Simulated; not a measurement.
The cluster Ti3C3⁻. The state is a doublet with charge -1. Geometry PBE0-D4/def2-SVP, that of the neutral singlet; atoms count from 1.

```
atom    x (Å)    y (Å)    z (Å)
 Ti1   1.8696   0.2664   0.4944
 Ti2   0.1156  -1.4610   0.1186
 Ti3  -1.6539   0.3850   0.2591
  C4   0.3215   0.4476  -0.6004
  C5   0.0892   0.6427   0.9669
  C6  -0.7420  -0.2807  -1.2386
```

The charge -1 doublet is spin-contaminated (final ⟨S²⟩ up to 1.60, 0.75 for a pure state). The structure comes from a short search, and lower isomers may exist.

(1) Estimate the Mulliken populations from the PBE0/def2-TZVPD orbitals of the program.

(2) Where does the spin sit?

(3) And the Mayer bond orders between bonded heavy atoms (over 0.3)?

Answers

(1) 
```csv
atom,charge (e),spin (α − β),d electrons
Ti1,0.11,-0.16,2.61
Ti2,0.10,1.49,2.60
Ti3,0.21,-0.39,2.61
C4,-0.09,0.12,–
C5,-0.42,0.04,–
C6,-0.91,-0.10,–
```
Mulliken values and Mayer orders depend strongly on the basis. With diffuse functions, as here, like atoms can get unlike values, and bond orders can come out too low or too high.

(2) Summed by element: Ti 0.94, C 0.06, of 1 unpaired in all. Largest on single atoms: Ti2 1.49, Ti3 -0.39, Ti1 -0.16.

(3) Ti1–Ti2 1.55 (2.49 Å); Ti1–Ti3 0.46 (3.53 Å); Ti1–C4 1.14 (1.90 Å); Ti1–C5 1.08 (1.88 Å); Ti2–Ti3 1.02 (2.56 Å); Ti2–C4 0.57 (2.05 Å); Ti2–C6 0.95 (1.99 Å); Ti3–C4 0.47 (2.16 Å); Ti3–C5 1.15 (1.90 Å); Ti3–C6 1.27 (1.88 Å); C4–C5 0.32 (1.60 Å); C4–C6 0.47 (1.44 Å).
